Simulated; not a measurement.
**A barrier at the coupled-cluster level**

Start structure (CH7FN2Si, singlet), relaxed at PBE0-D4/def2-TZVP:

H1  (0.844, -1.585, -1.006)
N2  (0.386, -1.282, -0.152)
C3  (0.029, 0.011, -0.041)
Si4  (-0.835, 0.564, 1.560)
N5  (0.228, 0.812, -1.031)
H6  (0.915, 0.103, -2.211)
F7  (1.339, -0.599, -2.762)
H8  (0.343, -1.903, 0.632)
H9  (-2.285, 0.270, 1.450)
H10  (-0.616, 2.023, 1.703)
H11  (-0.271, -0.175, 2.719)
H12  (-0.076, 1.761, -0.862)
(Å)

The step: CH₆N₂Si ([NH][C]([NH2])[SiH3]) + HF → CH₆N₂Si ([NH][C]([NH2])[SiH3]) + HF; bonds formed: H1–F7, N5–H6; bonds broken: H1–N2, H6–F7. Computed with an electronic-structure code (basis: def2-TZVPP and def2-QZVPP); correlated methods freeze the cores. Extrapolation: Hartree–Fock as exp(−7.88 √X), correlation as X^−2.97. Energies below are by CCSD(T) at an estimated basis limit (MP2 extrapolated from triple and quadruple zeta, plus CCSD(T) − MP2 in triple zeta).

**Question.** What are the electronic barrier and the energy of the step, from the start structure to the end structure? (An estimate is asked for; the value comes from the calculation.)

**Answer.** By the calculation: Barrier 32.2 kJ/mol; step energy 0.0 kJ/mol (both ends alike: a degenerate step); reverse barrier, their difference, 32.2 kJ/mol. Barrier and step energy count from the start structure, the reverse barrier from the end structure.

The saddle point: One imaginary mode of 489i cm⁻¹.
```
 pair  start (Å)  saddle (Å)  end (Å)
H1–F7       2.07        1.39     0.99
N5–H6       1.54        1.11     1.01
H1–N2       1.01        1.11     1.54
H6–F7       0.99        1.40     2.08
```

Zero-point energy (harmonic, PBE0-D4): ZPE is 226.1 kJ/mol at the start and 219.5 kJ/mol at the saddle, so the barrier goes from 32.2 to 25.5 kJ/mol.

T1 diagnostic: at most 0.016.

Labels in which every atom is bracketed show which atoms are joined, not bond orders.

For scale, one of the runs: CCSD(T)/def2-TZVPP, 264 basis functions, launched by `dft run in.yaml --threads 8 --pin off --events-out ev --progress --plain --max-ram 19148MiB`. The run took 24 s on 8 CPU threads of an Intel Xeon 6975P-C (shared host), with 7.3 GiB of host memory at its peak.
